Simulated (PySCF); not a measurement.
Gas-phase equilibrium of 1 mol NF₃, 0.46 mol H₂O at 1800 K and 0.100 bar, among 26 species (NH, O₂, F₂, N₂, O, NO, F, HO₂, HOF, H₂O, H, FO, H₂O₂, O₃, HF, H₂, N₂H₂, NH₂OH, N, N₂O, NH₃, F₂O, NO₂, NF₃, NH₂, OH). Only gases are allowed; each row takes one source of thermochemistry for all species, and Cantera finds the minimum.

Method: PySCF energies plus ideal-gas RRHO corrections (1 bar). The comparison is the NASA 1993 polynomial table, which mixes measured and estimated data. † marks an energy on the PBE0/def2-TZVP geometry and frequencies; other levels use their own. CCSD(T) freezes the core. Open shells (unrestricted) among the columns below: O₂ (multiplicity 3), O (multiplicity 3, electronic degeneracy 9), F (multiplicity 2, electronic degeneracy 6); the rest are closed-shell singlets. Spin-orbit splitting is ignored; it lowers the true energy and changes the entropy of O, F. CCSD(T) isn't extrapolated to the basis-set limit. The harmonic model lacks anharmonicity and excited electronic states, which grow with temperature; levels with a mode under 35 cm⁻¹ are left out.

Molecules larger than those listed are left out. Also missing: (HF)n, which can matter at low temperature or high pressure. Table species left out: FO2, HNO, HNO2, HNO3, H2F2, H3F3, H4F4, NF, NF2, NO3, N2H4.

Mole fractions:

| thermochemistry | x F | x HF | x N₂ | x O | x O₂ | x F₂ |
|---|---|---|---|---|---|---|
| table | 0.56 | 0.25 | 0.13 | 9.5e-5 | 0.061 | 0.00044 |
| BLYP/def2-TZVP† | 0.55 | 0.25 | 0.13 | 1.4e-5 | 0.061 | 0.0041 |
| CCSD(T)/def2-SVP† | 0.56 | 0.25 | 0.13 | 0.00057 | 0.061 | 1.6e-5 |
| HF/def2-TZVP† | 0.53 | 0.23 | 0.13 | 0.12 | 2.4e-6 | <1e-12 |
| PBE/def2-SVP | 0.51 | 0.26 | 0.14 | 2.0e-6 | 0.063 | 0.035 |
| PBE0/def2-SVP† | 0.56 | 0.25 | 0.13 | 4.2e-5 | 0.061 | 0.00015 |
| r2SCAN/def2-TZVP† | 0.56 | 0.25 | 0.13 | 2.9e-5 | 0.061 | 0.00031 |
The most sensitive of these is F₂: it spans a factor of 10^10.5 over these rows; at this temperature one factor of ten is RT ln 10 = 34 kJ/mol.
